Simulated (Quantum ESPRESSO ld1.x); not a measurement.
Results of a calculation; reference values are marked as such.
Species: Te+. Configuration: [Kr] 4d10 5s2 5p3.

Code: ld1.x of Quantum ESPRESSO 7.5. Model: scalar-relativistic Kohn-Sham, revPBE, spin-unpolarised, spherical densities, point nucleus.

Energy parts (eV):
total: -184884.2
kinetic: 193719.0
electron-nucleus: -446786.7
Hartree: 72959.1
exchange-correlation: -4775.7

Orbitals (lengths in bohr, moments of r in powers of bohr; r(90%) holds 90 % of the orbital's charge):
orbital  occ.  eigenvalue (eV)     <r^2>  r(90%)
1s          2         -31639.6  0.001048  0.0500
2s          2         -4859.64   0.01694   0.185
2p          6         -4362.91   0.01340   0.170
3s          2         -974.391    0.1186   0.473
3p          6         -812.961    0.1189   0.481
3d         10         -569.087    0.1043   0.466
4s          2         -173.452    0.6607    1.10
4p          6         -123.454    0.7685    1.20
4d         10         -50.6503     1.106    1.49
5s          2         -23.3786     4.667    2.96
5p          3         -13.6324     7.026    3.68

The highest occupied level is 5p at -13.632 eV. The density falls to 0.001 e/bohr^3 at r = 4.25 bohr.

Cost: the run behind this took 0.66 s of wall time on one thread (processor not recorded).
